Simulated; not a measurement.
The same substitution along the group B, Al, Ga, In.

Gas-phase electronic energies from the program, PBE0-D4/def2-TZVP geometries. CCSD(T)/CBS is the MP2 limit (def2-TZVPP, def2-QZVPP) plus CCSD(T) − MP2 in def2-TZVPP, frozen cores. This one scheme is used for every species. DFT in def2-TZVPP. Elements past krypton have def2 core potentials. For Ga, In outer-core shells are correlated without core-valence functions, which leaves a few kJ/mol of doubt a bond. Scalar relativity is left out up to krypton. One conformer a species, not always the lowest.

```tsv
reaction	CCSD(T)/CBS(def2) (kJ/mol)
`CCB(O)O` + `NC(N)=O` → `CNC(N)=O` + `CB(O)O`	29
`C[CH2][Al]([OH])[OH]` + `NC(N)=O` → `CNC(N)=O` + `[CH3][Al]([OH])[OH]`	8
`C[CH2][Ga]([OH])[OH]` + `NC(N)=O` → `CNC(N)=O` + `[CH3][Ga]([OH])[OH]`	13
`C[CH2][In]([OH])[OH]` + `NC(N)=O` → `CNC(N)=O` + `[CH3][In]([OH])[OH]`	?
```

(1) Fill in the missing values. (Best estimate.)

Largest T1 diagnostic: 0.016, for `[CH3][In]([OH])[OH]`.

Results:

(1) The calculation gave: `C[CH2][In]([OH])[OH]` + `NC(N)=O` → `CNC(N)=O` + `[CH3][In]([OH])[OH]`: +11.7 kJ/mol.

Wall times of runs on species here (8 to 12 atoms): PBE0-D4/def2-TZVPP single point (10 runs), 1.3 to 4.1 s each; PBE0-D4/def2-TZVP vibrational analysis (9 runs), 42 s to 4.5 min each. They ran on 2 to 4 threads of various Arm Neoverse and Intel Xeon processors (where recorded). Some hosts were shared with other jobs. The program was a development build.
